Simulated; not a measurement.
`OB(O)O[SiH3]` + `[SiH3]C[SiH2]Br` → `OB([SiH3])O[SiH3]` + `OC[SiH2]Br`  (redistribution)

Isolated molecules relaxed with PBE0-D4/def2-TZVP; ΔE leaves out vibrations. CCSD(T)/CBS adds triple-zeta CCSD(T) − MP2 to the extrapolated MP2 energy (def2 sets, frozen cores). DFT in def2-TZVPP. B3LYP here is the variant with VWN-RPA as its local correlation; programs differ in this. For Br outer-core shells are correlated without core-valence functions, which leaves a few kJ/mol of doubt a bond. Scalar relativity is left out up to krypton. Each species was taken in one conformer, which may not be the lowest.

```tsv
level	ΔE (kcal/mol)	difference from CCSD(T)/CBS
r2SCAN-D4	62.9	-0.7
PBE0-D4	60.9	-2.7
B3LYP-D4	61.0	-2.6
B2PLYP	63.3	-0.3
B3LYP	61.3	-2.3
MP2/def2-TZVPP	66.6	3.0
SCS-MP2/def2-TZVPP	65.2	1.6
CCSD(T)/def2-TZVPP	63.5	-0.1
MP2/CBS(def2)	66.7	3.1
CCSD/CBS(def2)	64.5	0.9
CCSD(T)/CBS	63.6	0
```

Largest T1 diagnostic among the species: 0.014.

From PBE to PBE0 (25 % exact exchange), in def2-TZVPP and without D4, ΔE moves by +3.6 kcal/mol. In def2-TZVPP, CCSD(T) changes the Hartree–Fock value by −4.3 kcal/mol (the triples alone add −0.9 kcal/mol) and MP2 changes it by −1.2 kcal/mol.

CCSD(T)/CBS has its own doubt, a few kJ/mol and more with outer-core shells, so smaller differences from it don't rank the levels.

Wall-clock times of runs on species here (9 to 12 atoms): PBE0-D4/def2-TZVPP single point (4 runs), 2.5 to 4 s each; r2SCAN-D4/def2-TZVPP single point (4 runs), 4.3 to 6 s each; PBE0-D4/def2-TZVP relaxation (4 runs), 22 to 32 s each; CCSD(T)/def2-TZVPP single point (4 runs), 2 to 3.7 min each. They ran on 4 threads of Arm Neoverse V1. The hosts were shared, and the program was a development build.
